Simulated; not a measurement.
Results of a calculation; reference values are marked as such.
Orbital eigenvalues (eV) of neutral fermium, [Rn] 5f12 7s2, at several levels of relativity; Dirac values are averaged over j with weights 2j + 1. Spin-unpolarised spherical Kohn-Sham, PBE, point nucleus unless stated (finite: rms radius 5.8852 fm), a radial shooting solver on a logarithmic mesh with Libxc functionals. A level marked "c x" has the speed of light scaled by that factor and shares open shells by 2j + 1; other Dirac levels either fill j = l - 1/2 first or share by 2j + 1.

shell  non-rel.  scalar-rel.  Dirac, low j first  Dirac, c x 3  change of magnitude, last against first (%)
3d      -4553.4      -4545.9             -4526.4       -4552.6                                        -0.02
4s      -1428.3      -1907.0             -1897.0       -1465.6                                        +2.61
4p      -1279.8      -1422.3             -1454.3       -1295.0                                        +1.19
4d      -1001.9      -996.74             -992.05       -1001.4                                        -0.04
4f      -613.12      -566.34             -562.73       -608.05                                        -0.83
5s      -308.83      -437.25             -434.60       -318.67                                        +3.18
5p      -248.27      -282.10             -290.71       -251.86                                        +1.44
5d      -140.69      -136.49             -135.63       -140.25                                        -0.31
6s      -39.208      -60.067             -59.633       -40.588                                        +3.52
6p      -23.018      -24.899             -26.533       -23.210                                        +0.83
5f      -14.011      -4.9696             -4.7064       -12.989                                        -7.30
7s      -3.3436      -4.0467             -4.0633       -3.3864                                        +1.28

Time and hardware: 4 timed runs behind this took 0.15 to 0.25 s of wall time each, on one thread (processor not recorded).
